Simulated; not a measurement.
Reactions of `C1=[N][GeH2][CH2]1`.

Isolated molecules relaxed with PBE0-D4/def2-TZVP; ΔE leaves out vibrations. CBS: MP2 limit from def2 TZ/QZ plus the TZ coupled-cluster correction, frozen cores. This one scheme is used for every species, atoms too. DFT in def2-TZVPP. Open shells (•) are unrestricted, without spin–orbit coupling. Spin–orbit coupling would lower the free atoms: a little for C; clearly for Ge. Bonds to Ge are less sure, by a few kJ/mol each and by 10 to 20 or more in all where they break to atoms, as the def2 sets lack core-valence functions. Scalar relativity is left out up to krypton. Each species was taken in one conformer, which may not be the lowest.

```tsv
reaction	HF/CBS(def2) (eV)	ωB97X-V (eV)	CCSD(T)/CBS(def2) (eV)
`C1=[N][GeH2][CH2]1` → `[CH3][GeH2][C]#N`	-1.44	-1.06	-1.14
`C1=[N][GeH2][CH2]1` → `[GeH3][CH]1C=N1`	1.43	1.37	1.42
`C1=[N][GeH2][CH2]1` → `N=[C]1[CH2][GeH2]1`	1.40	1.21	1.17
`C1=[N][GeH2][CH2]1` → `[CH]1=N[CH2][GeH2]1`	0.63	0.55	0.55
`C1=[N][GeH2][CH2]1` → 2 C• + Ge• + 5 H• + N•	23.34	33.94	33.77
```

Largest T1 diagnostic: 0.013, for `N=[C]1[CH2][GeH2]1`.

Wall times of runs on species here (9 atoms): PBE0-D4/def2-TZVPP single point (5 runs), 1.9 to 4.7 s each; PBE0-D4/def2-TZVP vibrational analysis (5 runs), 68 s to 4.5 min each. They ran on 2 threads of various AMD EPYC and Arm Neoverse processors (where recorded). Some hosts were shared, and the program was a development build.
